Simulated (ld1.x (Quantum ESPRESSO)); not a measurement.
# Scattering properties, PAW potential for nitrogen (N)

* Element: N
* Generator: ld1.x (Quantum ESPRESSO) 7.5
* Type: PAW
* Functional: PBE
* Relativity: non-relativistic
* Frozen core: [He]
* Valence charge: 5
* Reference configuration: 2s2 2p3
* Partial waves: 2s (bound): rcut 0.85, rcutus 1.05 bohr; 2s channel at -0.1 Ry: rcut 0.85, rcutus 1.05 bohr; 2p (bound): rcut 2.20, rcutus 2.40 bohr; 2p channel at 0.95 Ry: rcut 2.20, rcutus 2.40 bohr
* Local potential: all-electron potential smoothed inside 0.85 bohr (lloc = -1)
* Core correction: Bessel-smoothed model core inside 0.65 bohr
* Augmentation charge: GAUSS, radius 0.85 bohr

The phase is arctan(r·u′/u) with u = r·R(r), unwrapped; energies in Ry, scanned from -3 to 5 Ry. A pole is an energy at which the radial function vanishes at the test radius. The pseudo phase is shifted by a multiple of π to meet the all-electron one at the reference energy, and phase errors are pseudo minus all-electron; the curves can meet again beyond the range given. Levels narrower than the energy grid can be missing from the lists of poles.

```csv
channel,radius (bohr),reference energy (Ry),"poles, all-electron","poles, pseudo",unbroken range about the reference energy with phases within 0.05 rad,phase error 1 Ry above the reference energy (rad)
s,2.61,-1.36,"-1.18, 4.20","-1.18, 4.20",the whole range,-0.000
p,2.61,-0.52,"-0.26, 4.26",0.09,-0.6 to -0.4,+0.280
```

The ghost test of this file was not conclusive. Its overlap operator is not positive definite in a basis up to 400 Ry (lowest eigenvalue p -8.24), so the file is unfit for use: the generalised eigenproblem breaks down once the basis is large enough, and its test numbers describe a broken file.

Phases in the s channel:

| E (Ry) | all-electron | pseudo |
| --- | --- | --- |
| -3.00 | 1.318 | 1.318 |
| -2.76 | 1.300 | 1.300 |
| -2.52 | 1.277 | 1.277 |
| -2.28 | 1.244 | 1.244 |
| -2.04 | 1.188 | 1.188 |
| -1.80 | 1.064 | 1.064 |
| -1.56 | 0.469 | 0.469 |
| -1.32 | -1.350 | -1.350 |
| -1.08 | -1.642 | -1.642 |
| -0.84 | -1.741 | -1.741 |
| -0.60 | -1.802 | -1.802 |
| -0.36 | -1.854 | -1.854 |
| -0.12 | -1.908 | -1.908 |
| 0.12 | -1.972 | -1.972 |
| 0.36 | -2.056 | -2.056 |
| 0.60 | -2.177 | -2.177 |
| 0.84 | -2.366 | -2.366 |
| 1.08 | -2.683 | -2.683 |
| 1.32 | -3.175 | -3.175 |
| 1.56 | -3.693 | -3.693 |
| 1.80 | -4.046 | -4.046 |
| 2.04 | -4.255 | -4.255 |
| 2.28 | -4.384 | -4.384 |
| 2.52 | -4.470 | -4.470 |
| 2.76 | -4.531 | -4.531 |
| 3.00 | -4.577 | -4.577 |
| 3.24 | -4.614 | -4.614 |
| 3.48 | -4.644 | -4.644 |
| 3.72 | -4.670 | -4.670 |
| 3.96 | -4.692 | -4.692 |
| 4.20 | -4.712 | -4.712 |
| 4.44 | -4.731 | -4.731 |
| 4.68 | -4.749 | -4.749 |
| 4.92 | -4.767 | -4.767 |

Run time: the run behind this needed 0.55 s (wall time) on one thread (processor not recorded).
